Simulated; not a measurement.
Isolated molecules relaxed with PBE0-D4/def2-TZVP; ΔE leaves out vibrations. CCSD(T)/CBS is the MP2 limit (def2-TZVPP, def2-QZVPP) plus CCSD(T) − MP2 in def2-TZVPP, frozen cores. DFT in def2-TZVPP. B3LYP here is the variant with VWN-RPA as its local correlation; programs differ in this. Each species was taken in one conformer, which may not be the lowest.

Consider the redistribution: `B[SiH](S)[SiH2]C` + `C[SiH]1B[SiH2]1` → `C[SiH2][SiH]1B[SiH2]1` + `B[SiH](C)S`.

Problem. Is it downhill or uphill in electronic energy at CCSD(T)/CBS, and by how much? (An estimate is asked.)

Solution. Computed: Downhill: ΔE = -2.9 kcal/mol.

Problem. What do these levels give: B3LYP-D4, ωB97X-V, PBE, PBE0, CCSD(T)/def2-TZVPP, HF/CBS(def2)? (An estimate is asked.)

Solution. The program gave: B3LYP-D4 -1.1, ωB97X-V -2.9, PBE -0.9, PBE0 -2.0, CCSD(T)/def2-TZVPP -2.7, HF/CBS(def2) -3.4 kcal/mol.

Largest T1 diagnostic among the species: 0.015.

From PBE to PBE0 (25 % exact exchange), in def2-TZVPP and without D4, ΔE moves by −1.0 kcal/mol.

Wall times of runs on species here (11 to 14 atoms): PBE0-D4/def2-TZVPP single point (4 runs), 5.5 to 8.5 s each; CCSD(T)/def2-TZVPP single point (4 runs), 8.1 to 19 min each. They ran on 2 to 4 threads of various Arm Neoverse and Intel Xeon processors. The hosts were shared with other jobs. The program was a development build.
